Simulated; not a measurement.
The gradient vanishes at this geometry of C2H8Cl2Si2 (drawn as [SiH3]C([SiH3])C(Cl)Cl).

```xyz
14

Si    -0.7555     1.5602     0.3239
C     -0.3714    -0.2905     0.0478
Si     0.5627    -0.5170    -1.6021
C      0.3146    -1.0076     1.1938
Cl     2.0261    -0.4767     1.3910
Cl    -0.5717    -0.8035     2.7595
H      0.4114     2.2606     0.9323
H     -1.9700     1.7450     1.1719
H     -1.0276     2.1482    -1.0258
H     -1.3517    -0.7820    -0.0944
H      1.1581    -1.8887    -1.6688
H     -0.4322    -0.3607    -2.7070
H      1.6385     0.5040    -1.7650
H      0.3690    -2.0912     1.0428
```
Charge 0, spin multiplicity 1.

Task: A frequency calculation with PBE/def2-TZVP, restricted as run follows. What does it show?

Result: Minimum. Harmonic wavenumbers (cm⁻¹): 52, 91, 133, 147, 154, 184 (the lowest ones).
